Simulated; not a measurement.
The inner images of a band of CH$_{2}$O$_{3}$Si (7 atoms, charge 0, multiplicity 1) are given out of order.

All numbers below come from an electronic-structure code, RKS PBE-D4/cc-pVDZ.

Image 0:

```xyz
7
Properties=species:S:1:pos:R:3
O -1.454 -1.388 0.763
Si -0.215 -1.717 -0.343
C 0.362 0.243 -0.221
O -0.261 1.011 0.518
O 1.418 0.651 -0.957
H -1.387 -0.416 1.002
H 1.536 1.616 -0.762
```

Image 8:

```xyz
7
Properties=species:S:1:pos:R:3
O -0.651 -3.047 0.538
Si -0.910 -1.896 -0.503
C 0.138 0.073 0.177
O -0.650 1.032 0.623
O 1.189 0.451 -0.523
H -0.350 1.945 0.337
H 1.234 1.444 -0.650
```

Put them in order from the first end to the last, with their energies above the first end.
A.
```xyz
7
Properties=species:S:1:pos:R:3
O -1.345 -1.423 0.827
Si -0.365 -1.896 -0.400
C 0.373 0.134 -0.269
O -0.391 0.845 0.462
O 1.412 0.713 -0.843
H -1.090 -0.053 0.841
H 1.408 1.680 -0.617
```
B.
```xyz
7
Properties=species:S:1:pos:R:3
O -0.782 -2.925 0.404
Si -0.862 -1.672 -0.544
C 0.247 0.156 0.149
O -0.404 1.338 0.271
O 1.313 0.371 -0.605
H -0.845 1.386 1.138
H 1.334 1.345 -0.813
```
C.
```xyz
7
Properties=species:S:1:pos:R:3
O -0.966 -2.716 0.548
Si -0.834 -1.702 -0.652
C 0.332 0.163 0.039
O -0.299 1.266 0.464
O 1.373 0.504 -0.692
H -1.042 0.989 1.044
H 1.438 1.496 -0.751
```
D.
```xyz
7
Properties=species:S:1:pos:R:3
O -0.724 -2.925 0.536
Si -0.822 -1.781 -0.547
C 0.143 0.035 0.090
O -0.754 0.965 0.437
O 1.273 0.458 -0.459
H -0.348 1.832 0.674
H 1.233 1.416 -0.731
```
E.
```xyz
7
Properties=species:S:1:pos:R:3
O -0.771 -2.928 0.450
Si -0.794 -1.671 -0.505
C 0.174 0.057 0.102
O -0.716 1.106 0.215
O 1.319 0.423 -0.471
H -0.450 1.648 0.990
H 1.237 1.366 -0.781
```
F.
```xyz
7
Properties=species:S:1:pos:R:3
O -1.201 -2.343 0.721
Si -0.637 -1.845 -0.670
C 0.392 0.137 -0.073
O -0.327 1.118 0.473
O 1.411 0.623 -0.743
H -1.059 0.692 0.978
H 1.422 1.618 -0.686
```
G.
```xyz
7
Properties=species:S:1:pos:R:3
O -1.314 -1.874 0.790
Si -0.471 -1.948 -0.565
C 0.388 0.121 -0.208
O -0.365 0.953 0.476
O 1.417 0.697 -0.779
H -1.077 0.375 0.888
H 1.422 1.676 -0.601
```

A (+0.69 eV), G (+1.40 eV), F (+1.73 eV), C (+1.83 eV), B (+2.02 eV), E (+2.46 eV), D (+2.27 eV).

The run took 4.6 min on 1 CPU thread of a shared host.
